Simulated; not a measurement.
Relaxation path of Cl2H6Si3 (intended: SMILES [SiH3][Si]([SiH3])(Cl)Cl) (H7 moved onto Si2). Calculation: PBE0/def2-TZVP, restricted.

SMILES: Cl[Si](Cl)([SiH3])[SiH3]
```xyz
11

Si     1.9151     0.8354    -0.3786
Si     0.3198    -0.7114    -0.5856
Si    -1.5273    -0.0009     0.4458
Cl     0.9639    -2.5012     0.2882
Cl    -0.0894    -1.0266    -2.6141
H      1.4552     2.0910    -0.9900
H      0.5539    -0.2061     0.7748
H      2.1949     1.0555     1.0479
H     -2.5816    -1.0168     0.3123
H     -1.9721     1.2583    -0.1692
H     -1.2325     0.2228     1.8687
```
Charge 0, spin multiplicity 1.

Energy above the end point at the optimiser's evaluations (trial steps that it rejected included):

(evaluation, kcal/mol): (1, 92.73); (3, 57.11); (6, 31.33); (8, 12.83); (10, 4.81); (13, 0.75); (15, 0.22); (18, 0.03); (20, 0.35); (22, 0.01); (25, 0.00); (27, 0.00)

Distances along the way (Å):

```tsv
evaluation	Si1–H7	Si2–Si3	Si1–Si2
1	2.07	2.23	2.23
6	1.52	2.35	2.31
11	1.49	2.34	2.34
16	1.50	2.34	2.34
21	1.49	2.34	2.34
27	1.49	2.34	2.34
```

Outcome: the intended bonds are there; minimum (C2v).
